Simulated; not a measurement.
A set of 12 reactions (ligand exchange), with CCSD(T)/CBS values in kJ/mol:

```json
{"reaction": "`O[SiH](Cl)[SiH](Cl)Cl` + `N[SiH](O)Cl` → `O[Si@@H](Cl)N[Si@@H](O)Cl` + `Cl[SiH2]Cl`", "ΔE": "-89.6"}
{"reaction": "`N[SiH](F)BCl` + `CBO` → `CBO[SiH](N)F` + `BCl`", "ΔE": "-134.1"}
{"reaction": "`NBNC=O` + HCl → `NBCl` + `NC=O`", "ΔE": "-9.9"}
{"reaction": "`[SiH3][SiH2][GaH2]` + CH₃OH → `CO[SiH2][SiH3]` + `[GaH3]`", "ΔE": "-50.8"}
{"reaction": "`[CH3][SnH2][BH][SiH3]` + `C=CNC` → `C=CN(C)[SiH3]` + `[BH2][SnH2][CH3]`", "ΔE": "-61.2"}
{"reaction": "`F[SiH]1C[N]1[GeH3]` + `[SH][GeH3]` → `[GeH3][S][GeH3]` + `F[SiH]1CN1`", "ΔE": "-26.2"}
{"reaction": "`[NH2][Sc]([OH])[O][SiH3]` + `[SiH3][GaH][SH]` → `[SiH3][S][GaH][SiH3]` + `[NH2][Sc]([OH])[OH]`", "ΔE": "53.2"}
{"reaction": "`NBNC=O` + `CBN` → `CBNBN` + `NC=O`", "ΔE": "3.3"}
{"reaction": "`N=C([SiH3])BO` + `O[Si](Cl)(Cl)Cl` → `[SiH3]O[Si](Cl)(Cl)Cl` + `N=CBO`", "ΔE": "-128.3"}
{"reaction": "`C=C(F)BCl` + `N=C=O` → `O=C=NBCl` + `C=CF`", "ΔE": "-80.7"}
{"reaction": "`BNC(C)=O` + `CC(=O)O` → `BOC(C)=O` + `CC(N)=O`", "ΔE": "9.9"}
{"reaction": "`N[Si](N)(O)O[SiH3]` + `OB(O)[SiH3]` → `OB([SiH3])O[SiH3]` + `N[Si](N)(O)O`", "ΔE": "6.3"}
```

Gas-phase electronic energies from the program, PBE0-D4/def2-TZVP geometries. CCSD(T)/CBS adds triple-zeta CCSD(T) − MP2 to the extrapolated MP2 energy (def2 sets, frozen cores). This one scheme is used for every species. DFT in def2-TZVPP. B3LYP here is the variant with VWN-RPA as its local correlation; programs differ in this. def2 core potentials past Kr. For Ga, Ge, Sc, Sn outer-core shells are correlated without core-valence functions, which leaves a few kJ/mol of doubt a bond. Scalar relativity is left out up to krypton. One conformer a species, not always the lowest.

Give the mean, mean absolute and largest difference (level minus CCSD(T)/CBS, kJ/mol) for: PBE0-D4, B3LYP-D4, ωB97X-V, ωB97M-V, B2PLYP, PBE, B3LYP, HF/def2-TZVPP, MP2/def2-TZVPP, CCSD(T)/def2-TZVPP, MP2/def2-QZVPP, SCS-MP2/def2-QZVPP, HF/CBS(def2), CCSD/CBS(def2). (Best estimate.)

Computed: 
```tsv
level	mean	mean absolute	largest
PBE0-D4	3.6	7.2	14.0
B3LYP-D4	0.1	2.2	5.5
ωB97X-V	-0.3	2.0	-7.1
ωB97M-V	-1.6	1.9	-7.3
B2PLYP	-1.2	3.0	-7.8
PBE	7.2	11.3	24.8
B3LYP	0.6	3.6	7.3
HF/def2-TZVPP	-7.0	12.8	-26.8
MP2/def2-TZVPP	-3.3	4.2	-12.4
CCSD(T)/def2-TZVPP	0.5	2.0	5.1
MP2/def2-QZVPP	-3.7	3.9	-12.0
SCS-MP2/def2-QZVPP	-3.6	5.4	-12.4
HF/CBS(def2)	-7.6	14.1	-29.5
CCSD/CBS(def2)	-0.8	1.7	-3.6
```

The largest T1 diagnostic in the set is 0.018, for `N=C=O` (customary mark 0.02).

CCSD(T)/CBS is a level of theory with its own doubt, and the functionals carry their triple-zeta basis error, so these figures describe this set and don't rank the functionals.

Wall times of runs on species here (2 to 14 atoms): PBE0-D4/def2-TZVPP single point (46 runs), 0.2 to 6.5 s each on 2 to 4 threads, plus one NVIDIA H100 GPU for 6 of the runs; B97M-V/def2-TZVPP single point (36 runs), 0.7 to 20 s each on 2 to 4 threads, plus one NVIDIA H100 GPU for one of the runs; PBE0-D4/def2-TZVP relaxation (46 runs), 0.65 s to 3.9 min each on 2 to 4 threads, plus one NVIDIA H100 GPU for 6 of the runs; PBE0-D4/def2-TZVP vibrational analysis (36 runs), 1.5 s to 4.6 min each on 2 to 4 threads, plus one NVIDIA H100 GPU for one of the runs. They ran on various AMD EPYC, Arm Neoverse and Intel Xeon processors (where recorded). Some hosts and some GPUs were shared, and the program was a development build.
